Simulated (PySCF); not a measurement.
Molfile (atoms numbered from 1):
```
C7H10O
     RDKit          3D

 18 18  0  0  0  0  0  0  0  0999 V2000
    2.9088    0.0560   -0.1381 C   0  0  0  0  0  0  0  0  0  0  0  0
    1.7940   -0.1154   -0.9731 O   0  0  0  0  0  0  0  0  0  0  0  0
    0.5541    0.0153   -0.4113 C   0  0  0  0  0  0  0  0  0  0  0  0
    0.2747    0.2920    0.8660 C   0  0  0  0  0  0  0  0  0  0  0  0
   -1.1530    0.4654    1.3040 C   0  0  0  0  0  0  0  0  0  0  0  0
   -2.1045   -0.4163    0.4972 C   0  0  0  0  0  0  0  0  0  0  0  0
   -1.7752   -0.3625   -0.9646 C   0  0  0  0  0  0  0  0  0  0  0  0
   -0.5252   -0.1769   -1.3745 C   0  0  0  0  0  0  0  0  0  0  0  0
    3.7838   -0.0796   -0.7720 H   0  0  0  0  0  0  0  0  0  0  0  0
    2.9294    1.0590    0.3015 H   0  0  0  0  0  0  0  0  0  0  0  0
    2.9227   -0.6871    0.6666 H   0  0  0  0  0  0  0  0  0  0  0  0
    1.0375    0.4752    1.6050 H   0  0  0  0  0  0  0  0  0  0  0  0
   -1.4347    1.5184    1.1718 H   0  0  0  0  0  0  0  0  0  0  0  0
   -1.2459    0.2368    2.3673 H   0  0  0  0  0  0  0  0  0  0  0  0
   -3.1367   -0.1072    0.6704 H   0  0  0  0  0  0  0  0  0  0  0  0
   -2.0155   -1.4586    0.8280 H   0  0  0  0  0  0  0  0  0  0  0  0
   -2.5779   -0.5310   -1.6668 H   0  0  0  0  0  0  0  0  0  0  0  0
   -0.2451   -0.1774   -2.4158 H   0  0  0  0  0  0  0  0  0  0  0  0
  1  2  1  0
  2  3  1  0
  3  4  2  0
  4  5  1  0
  5  6  1  0
  6  7  1  0
  7  8  2  0
  8  3  1  0
  1  9  1  0
  1 10  1  0
  1 11  1  0
  4 12  1  0
  5 13  1  0
  5 14  1  0
  6 15  1  0
  6 16  1  0
  7 17  1  0
  8 18  1  0
M  END
```

All values are calculated (PySCF 2.14): σ from GIAO-PBE0/pcSseg-1, GFN2-xTB structure. Averaged over atoms made equivalent by symmetry, fast rotation or ring inversion, no solvent model, one computed conformer, no relativistic terms.

Shifts are taken against calculated references (same method and geometry level): 13C (186.93 ppm), 1H (31.72 ppm) against TMS; 17O (336.08 ppm) vs H2O.

```tsv
atoms	nucleus	count	δ (ppm)
H15/H16	1H	2	2.17
C7	13C	1	136.3
C4	13C	1	94.9
O2	17O	1	110.4
C3	13C	1	?
H13/H14	1H	2	2.34
C1	13C	1	?
H18	1H	1	6.11
C6	13C	1	?
H17	1H	1	6.15
H12	1H	1	4.52
C8	13C	1	132.4
H9/H10/H11	1H	3	3.66
C5	13C	1	?
```

Question: Complete the table.

Answer: 
- C3: 162.6 ppm, alkene carbon bearing oxygen; an sp2 carbon further deshielded by the attached heteroatom
- C1: 55.1 ppm, methyl carbon bonded to O; pulled downfield by the heteroatom
- C6: 26.6 ppm, allylic sp3 CH2; a saturated carbon with 2 carbon neighbours and no heteroatom attached
- C5: 25.3 ppm, allylic sp3 CH2; a saturated carbon with 2 carbon neighbours and no heteroatom attached

Shifts are as computed. Against solution values, carbons near 30 ppm lie about +3 ppm off and those near 130 ppm about +5 ppm. Of 1211 compounds with measured shifts, 218 miss one by over three times the rms of a fit or turn the order of signals round; such compounds aren't used in these exercises. Experimental scales use liquid or dissolved standards, which lie at an offset from isolated H2O (liquid H2O: subtract about 36 ppm).

The PBE0/pcSseg-1 NMR shielding run behind this (18 atoms in its input) needed 44 s of wall time on one thread of Intel Xeon at 2.7 GHz, with a peak memory of 0.83 GiB. The host was shared with other jobs.
